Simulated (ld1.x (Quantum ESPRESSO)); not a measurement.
Results of a calculation; reference values are marked as such.
**Hardness and transferability of assorted potentials**

Generated with ld1.x 7.5 (TM, RRKJ, ultrasoft, PAW), atompaw 4.2 or ONCVPSP 4.0.1. The cutoff is in Ry: for ld1.x and atompaw files where the sum of valence levels is converged to 10 mRy in a Bessel basis, for ONCV files where the hardest occupied wave has 1 mHa per electron of residual kinetic energy. The error is the largest all-electron minus pseudo excitation energy over each file’s own test configurations (ionisations up to +4, promotions, holes and added fractions of an electron), all of which were solved. The labels leave out finer settings (local radius, basis sizes, second energies), which also bear on the numbers. Spin-polarised tests are not counted. The rows are a selection from randomly drawn settings: files with unsolved tests, undetermined cutoffs or missed reference levels are left out.

A true bound ghost makes a file unfit for plane-wave use even where its test errors are small: the radial tests pick states by their node count and pass the ghost by.

```tsv
element	potential	cutoff (Ry)	largest error (meV)	bound ghosts
Ru	TM semilocal, BLYP, scalar-relativistic, rc 1.95/1.40/1.50 (spd), local d, core correction yes, reference 4p6 4d7 5s1 5p0	70	+53	none
W	TM, BP86, scalar-relativistic, rc 1.45/2.05/1.60 (spd), local s, core correction yes, reference 5s2 5p6 5d4 6s0 6p0	70	+1143	none
Po	TM, PBE, scalar-relativistic, rc 1.65/1.78/1.50 (spd), local p, core correction no, reference 5d10 6s2 6p2	60	-211	s
```

Task: Fill in the row for Ag: TM, LDA (PZ), scalar-relativistic, rc 1.25/1.70/1.85 (spd), local s, core correction no, reference 4s2 4p6 4d9 5s0 5p0.

Result: cutoff 100 Ry, largest error +1235 meV, bound ghosts: none.

Task: Fill in the row for In: ultrasoft, PBEsol, fully relativistic, rc 2.35/2.58/1.85 (spd), local smoothed, core correction no, reference 4d10 5s1.5 5p1.5.

Result: cutoff 35 Ry, largest error +7.0 meV, bound ghosts: none.

Task: Fill in the row for N: TM, PBE, scalar-relativistic, rc 1.00/1.40/1.25 (spd), local d, core correction yes, reference 2s2 2p3.

Result: cutoff 60 Ry, largest error +773 meV, bound ghosts: none.

Timing: 6 timed runs behind this took 0.57 to 2.6 s of wall time each (median 1.7 s), on one thread (processor not recorded).
